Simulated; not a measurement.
Values are calculated unless marked as measured or tabulated.
Q: Coulomb parameter of the 4f shell of the samarium ion Sm+ in the model configuration [Xe] 4f6 6s1, as a second difference U = [E(n + 0.25) + E(n - 0.25) - 2 E(n)] / (0.25)^2 with all orbitals relaxed. "Bare": the charge of the atom changes with n. "Screened": the 6s shell takes up the change at fixed total charge, which measures U(4f,4f) + U(6s,6s) - 2 U(4f,6s). Code: a radial shooting solver on a logarithmic mesh with Libxc functionals. Model: scalar-relativistic Kohn-Sham, LDA (Slater exchange, Perdew-Wang correlation), spin-unpolarised, spherical densities, point nucleus. Estimate both.

A: U(bare) = 13.597 eV, U(screened by 6s) = 5.387 eV, against the Slater integral F0(4f,4f) = 25.771 eV with frozen orbitals.

Cost: 5 timed runs behind this took 0.16 to 0.21 s of wall time each (median 0.18 s), on one thread of Intel Xeon Platinum 8488C. The hosts were shared, so the times are rough.
